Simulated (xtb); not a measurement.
Input for xtb:
```
$ xtb mol.xyz --gfn 2 --uhf 1 --gbsa acetonitrile --json

# file mol.xyz
11

C      1.33343130    -1.05181077     0.06783991
C      0.02610474    -0.35944065     0.20859558
C     -1.23720516    -1.13468848     0.08929924
S      0.01194070     1.34082542    -0.16796223
H      1.46068380    -1.49000073    -0.92928836
H      1.40513931    -1.86598336     0.79053741
H      2.15343639    -0.35722298     0.23728319
H     -2.07728088    -0.59270601     0.52510079
H     -1.48977413    -1.34989668    -0.95639772
H     -1.13132823    -2.08851022     0.60459467
H     -1.24591292     1.56675262     0.22115735
```

### Question
What does this run give for the total energy, partial charges in atom order, dipole moment?

### Answer

```json
{
  "total_energy": "-13.1763 Eh",
  "partial_charges_in_atom_order": "C1 -0.10, C2 0.00, C3 -0.11, S4 -0.26, H5 0.05, H6 0.05, H7 0.04, H8 0.04, H9 0.05, H10 0.05, H11 0.19",
  "dipole_moment": "2.06 D"
}
```
